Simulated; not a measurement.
Q: These are the eigenvalues of the occupied orbitals of an atom or ion with whole-number occupations (hartree). Calculated with a radial shooting solver on a logarithmic mesh with Libxc functionals: scalar-relativistic Kohn-Sham, BLYP, spin-polarised, spherical densities, finite nucleus; Fermi nuclear charge, rms radius of each element as measured or else 0.836 A^(1/3) + 0.57 fm.

| orbital | eigenvalue |
|---|---|
| 1s | -4296.114 |
| 2s | -916.4264 |
| 2p | -788.8293 |
| 3s | -330.0770 |
| 3p | -294.0546 |
| 3d | -263.8534 |

Which element is it, and in what charge state? The configuration may be excited. Open shells, if any, are filled with parallel spins first.

A: Z = 91, protactinium, charge +63: Pa63+ in [Ar] 3d10. The list shows which subshells hold electrons but not how many an open one holds; the 1s level, -4296.1 hartree, gives Z - s = 92.7 by -(Z - s)^2/2, which with screening and relativity narrows Z to a few neighbours, and the depths of the outer levels then fix element, charge and occupations together.

Run time: the calculation behind this took 0.13 s of wall time on one thread (processor not recorded).
